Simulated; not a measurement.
Reaction (redistribution): `B[SiH2][SbH][CH3]` + `N[SiH3]` → `B[SiH2][SiH3]` + `[CH3][SbH][NH2]`

Isolated molecules relaxed with PBE0-D4/def2-TZVP; ΔE leaves out vibrations. CBS: MP2 limit from def2 TZ/QZ plus the TZ coupled-cluster correction, frozen cores. This one scheme is used for every species. DFT in def2-TZVPP. B3LYP here is the variant with VWN-RPA as its local correlation; programs differ in this. HSE06 is defined as in plane-wave codes. Elements past krypton have def2 core potentials. For Sb outer-core shells are correlated without core-valence functions, which leaves a few kJ/mol of doubt a bond. Each species was taken in one conformer, which may not be the lowest. Close contacts that the SMILES don't draw, and that count in the energies: H···B 1.38 Å in `B[SiH2][SbH][CH3]`.

| level | ΔE (kJ/mol) | difference from CCSD(T)/CBS |
| --- | --- | --- |
| LDA (SPW92) | 170.7 | 42.4 |
| PBE-D4 | 139.3 | 11.0 |
| revPBE-D4 | 132.4 | 4.1 |
| BLYP-D4 | 116.9 | -11.4 |
| r2SCAN-D4 | 136.3 | 8.0 |
| B97M-V | 118.9 | -9.4 |
| PBE0-D4 | 136.4 | 8.1 |
| B3LYP-D4 | 117.6 | -10.7 |
| r2SCANh-D4 | 136.7 | 8.4 |
| r2SCAN0-D4 | 137.0 | 8.7 |
| BHLYP-D4 | 111.2 | -17.1 |
| CAM-B3LYP-D4 | 115.5 | -12.8 |
| ωB97X-V | 113.4 | -14.9 |
| ωB97M-V | 128.0 | -0.3 |
| B2PLYP | 119.9 | -8.4 |
| PBE-QIDH | 136.8 | 8.5 |
| PBE | 135.0 | 6.7 |
| BLYP | 107.7 | -20.6 |
| r2SCAN | 135.4 | 7.1 |
| PBE0 | 132.8 | 4.5 |
| B3LYP | 110.5 | -17.8 |
| r2SCAN0 | 135.9 | 7.6 |
| HSE06 | 133.3 | 5.0 |
| BHLYP | 104.2 | -24.1 |
| CAM-B3LYP | 111.7 | -16.6 |
| LC-ωPBE | 123.3 | -5.0 |
| RPA@PBE/def2-TZVPP | 110.4 | -17.9 |
| HF/def2-SVP | 71.5 | -56.8 |
| MP2/def2-SVP | 137.8 | 9.5 |
| CCSD/def2-SVP | 115.2 | -13.1 |
| CCSD(T)/def2-SVP | 122.5 | -5.8 |
| HF/def2-TZVPP | 61.8 | -66.5 |
| MP2/def2-TZVPP | 143.9 | 15.6 |
| SCS-MP2/def2-TZVPP | 121.8 | -6.5 |
| CCSD/def2-TZVPP | 111.3 | -17.0 |
| HF/def2-QZVPP | 61.6 | -66.7 |
| MP2/def2-QZVPP | 147.9 | 19.6 |
| SCS-MP2/def2-QZVPP | 125.2 | -3.1 |
| HF/CBS(def2) | 61.6 | -66.7 |
| MP2/CBS(def2) | 151.0 | 22.7 |
| CCSD(T)/CBS | 128.3 | 0 |

Largest T1 diagnostic among the species: 0.014.

The D4 term adds +7.1 kJ/mol with B3LYP and +3.6 kJ/mol with PBE0; it sums over pairs of atoms, weighted by their polarisabilities, and B3LYP, whose exchange is more repulsive, gets the larger term. From BLYP to BHLYP (50 % exact exchange), in def2-TZVPP and without D4, ΔE moves by −3.4 kJ/mol. In def2-TZVPP, CCSD(T) changes the Hartree–Fock value by +59.3 kJ/mol (the triples alone add +9.9 kJ/mol) and MP2 changes it by +82.0 kJ/mol.

CCSD(T)/CBS has its own doubt, a few kJ/mol and more with outer-core shells, so smaller differences from it don't rank the levels.

Wall times of runs on species here (7 to 12 atoms): BLYP-D4/def2-TZVPP single point (4 runs), 0.5 to 2.8 s each; PBE0-D4/def2-TZVPP single point (4 runs), 0.6 to 3.6 s each; B3LYP-D4/def2-TZVPP single point (4 runs), 0.85 to 6 s each; r2SCAN0-D4/def2-TZVPP single point (4 runs), 1.2 to 6.5 s each; MP2/def2-QZVPP single point (3 runs), 22 to 28 s each; PBE0-D4/def2-TZVP vibrational analysis (4 runs), 15 s to 3.1 min each. They ran on 2 to 4 threads of Arm Neoverse V1 or Arm Neoverse V2. The hosts were shared, so the times are rough. The program was a development build.
